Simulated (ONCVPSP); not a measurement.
# Pseudopotential generation for americium: ONCV, PBE, fully relativistic.

- Element: americium (Am)
- Generator: ONCVPSP 4.0.1
- Type: optimised norm-conserving Vanderbilt (ONCV)
- Functional: PBE
- Relativity: fully relativistic
- Frozen core: [Rn]
- Valence charge: 9
- Reference configuration: 5f6.5 6d0.5 7s2
- Partial waves: 7s: rc 2.60 bohr, ncon 4, nbas 9, qcut 2 1/bohr, 3 projectors, debl 1.3 Ha; p scattering state at 0.32 Ha: rc 4.15 bohr, ncon 4, nbas 7, qcut 2.4 1/bohr, 2 projectors, debl 3.9 Ha; 6d: rc 4.00 bohr, ncon 4, nbas 9, qcut 4.3 1/bohr, 3 projectors, debl 3.4 Ha; 5f: rc 1.50 bohr, ncon 3, nbas 7, qcut 9.3 1/bohr, 2 projectors, debl 2.5 Ha
- Local potential: polynomial inside 1.20 bohr (lpopt 3, dvloc0 -1 Ha)
- Core correction: none

Open shells are filled in proportion to 2j + 1.

All-electron outer shells of the reference configuration (PBE, scalar-relativistic, ld1.x):

```
shell  level (eV)  outermost node (bohr)  outermost maximum (bohr)
   6p      -24.12                   0.83                      1.52
   5f       -4.24                   0.41                      0.95
   7s       -4.19                   1.65                      3.35
   6d       -1.65                   1.00                      2.36
   7p       -1.05                   2.12                      5.00
```

Does this generation succeed?

No. ONCVPSP 4.0.1 stopped with "optimize: ERROR ps0norm > uunorm, code will stop": the continuity conditions at rc already need more norm inside rc than the all-electron wave has, so norm conservation cannot be met. It happened in the s channel.

Cost: the ONCVPSP run behind this lasted 1 s of wall time on one thread (processor not recorded).
